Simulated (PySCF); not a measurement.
Level of theory: B3LYP-D3(BJ)/def2-TZVP // BP86-D3(BJ)/def2-SVP run with PySCF. All species are isolated molecules in the gas phase. One relaxed conformer stands for a flexible species; it need not be the lowest. B3LYP has the VWN-RPA correlation part, as in Gaussian. 

Reference species: [Mo(OH)5(CH3)] (neutral, multiplicity 1).

mean distance from the central atom to its bonded neighbours: 1.970 Å
LUMO: -3.30 eV

Changed species: [Mo(OH)6] (0 of 6 OH replaced by CH3; the reference has 1 of 6 OH replaced by CH3).

Question: What does the change do to the mean distance from the central atom to its bonded neighbours and LUMO?

Answer: the mean distance from the central atom to its bonded neighbours decreases by 0.043 Å, to 1.927 Å; the LUMO drops by 0.61 eV, to -3.91 eV.
